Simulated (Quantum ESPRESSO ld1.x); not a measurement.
The run below uses ld1.x (Quantum ESPRESSO 7.5).

```
 &input
    zed=101.0,
    iswitch=1,
    rel=2,
    dft='RXC-VWN',
    config='[Kr] 4d4',
    rel_dist='energy',
    lsmall=.true.,
    prefix='ld1',
    max_out_wfc=37,
    file_charge='ld1.rho',
 /
```

Command: `OMP_NUM_THREADS=1 ld1.x < ld1.in > ld1.out`

It prints (banner and zero overlaps left out):

```
     Program LD1 v.7.5 starts

     --------------------------- All-electron run ----------------------------

     dirac relativistic calculation

     atomic number is101.00
     dft =RXC-VWN   lsd =0 sic =0 latt =0  beta=0.20 tr2=1.0E-14
     Exchange-correlation= RXC-VWN
                           (   3   2   0   0   0   0   0)
     mesh =2153 r(mesh) =  99.57185 a.u. xmin = -8.00 dx = 0.00800
     1 Ry =  13.60569312 eV, c = 137.03599908

     n l j   nl                  e(Ry)          e(Ha)          e(eV)
     Spin orbit split results
     1 0 0.5 1S 1( 2.00)    -10919.1765     -5459.5882   -148562.9645
     2 0 0.5 2S 1( 2.00)     -2326.5809     -1163.2904    -31654.7455
     2 1 0.5 2P 1( 2.00)     -2257.4942     -1128.7471    -30714.7731
     2 1 1.5 2P 1( 4.00)     -1811.5544      -905.7772    -24647.4534
     3 0 0.5 3S 1( 2.00)      -789.1135      -394.5567    -10736.4357
     3 1 0.5 3P 1( 2.00)      -759.0156      -379.5078    -10326.9334
     3 1 1.5 3P 1( 4.00)      -650.6641      -325.3321     -8852.7363
     4 0 0.5 4S 1( 2.00)      -368.2517      -184.1259     -5010.3201
     4 1 0.5 4P 1( 2.00)      -354.7595      -177.3797     -4826.7483
     4 1 1.5 4P 1( 4.00)      -318.4089      -159.2045     -4332.1743
     3 2 1.5 3D 1( 4.00)      -607.0463      -303.5232     -8259.2859
     3 2 2.5 3D 1( 6.00)      -586.0845      -293.0423     -7974.0860
     4 2 1.5 4D 1( 4.00)      -298.9304      -149.4652     -4067.1547
     4 2 2.5 4D 1( 0.00)      -291.8259      -145.9130     -3970.4938
     Averaged results
     1 0     1S 1( 2.00)    -10919.1765     -5459.5882   -148562.9645
     2 0     2S 1( 2.00)     -2326.5809     -1163.2904    -31654.7455
     2 1     2P 1( 6.00)     -1960.2010      -980.1005    -26669.8933
     3 0     3S 1( 2.00)      -789.1135      -394.5567    -10736.4357
     3 1     3P 1( 6.00)      -686.7813      -343.3906     -9344.1354
     4 0     4S 1( 2.00)      -368.2517      -184.1259     -5010.3201
     4 1     4P 1( 6.00)      -330.5258      -165.2629     -4497.0323
     3 2     3D 1(10.00)      -594.4692      -297.2346     -8088.1660
     4 2     4D 1( 4.00)      -294.6677      -147.3338     -4009.1581

     final scf error:  3.6E-15 reached in  24 iterations

     Etot =  -65457.302013 Ry,  -32728.651007 Ha, -890591.963854 eV

     Ekin =   86853.221417 Ry,   43426.610708 Ha, 1181698.277341 eV
     Encl = -163469.345850 Ry,  -81734.672925 Ha,-2224113.754657 eV
     Eh   =   11779.062764 Ry,    5889.531382 Ha,  160262.313247 eV
     Exc  =    -620.240344 Ry,    -310.120172 Ha,   -8438.799786 eV

     normalization and overlap integrals

     s(1S/1S) =  1.000000  <r> =   0.0118  <r2> =    0.0002  r(max) =   0.0068
     s(2S/2S) =  1.000000  <r> =   0.0488  <r2> =    0.0029  r(max) =   0.0418
     s(2P/2P) =  1.000000  <r> =   0.0390  <r2> =    0.0020  r(max) =   0.0299
     s(2P/2P) =  1.000000  <r> =   0.0504  <r2> =    0.0031  r(max) =   0.0392
     s(3S/3S) =  1.000000  <r> =   0.1264  <r2> =    0.0184  r(max) =   0.1182
     s(3P/3P) =  1.000000  <r> =   0.1180  <r2> =    0.0164  r(max) =   0.1091
     s(3P/3P) =  1.000000  <r> =   0.1375  <r2> =    0.0220  r(max) =   0.1281
     s(4S/4S) =  1.000000  <r> =   0.2551  <r2> =    0.0736  r(max) =   0.2528
     s(4P/4P) =  1.000000  <r> =   0.2500  <r2> =    0.0712  r(max) =   0.2468
     s(4P/4P) =  1.000000  <r> =   0.2789  <r2> =    0.0883  r(max) =   0.2783
     s(3D/3D) =  1.000000  <r> =   0.1177  <r2> =    0.0162  r(max) =   0.0984
     s(3D/3D) =  1.000000  <r> =   0.1232  <r2> =    0.0176  r(max) =   0.1032
     s(4D/4D) =  1.000000  <r> =   0.2653  <r2> =    0.0808  r(max) =   0.2589
     s(4D/4D) =  1.000000  <r> =   0.2728  <r2> =    0.0853  r(max) =   0.2674

     ------------------------ End of All-electron run ------------------------
```

Run on one thread of a shared host, so times are rough (Intel(R) Xeon(R) Processor @ 2.60GHz): 0.7 s of CPU time, 0.77 s wall, 24 iterations on 2153 mesh points.
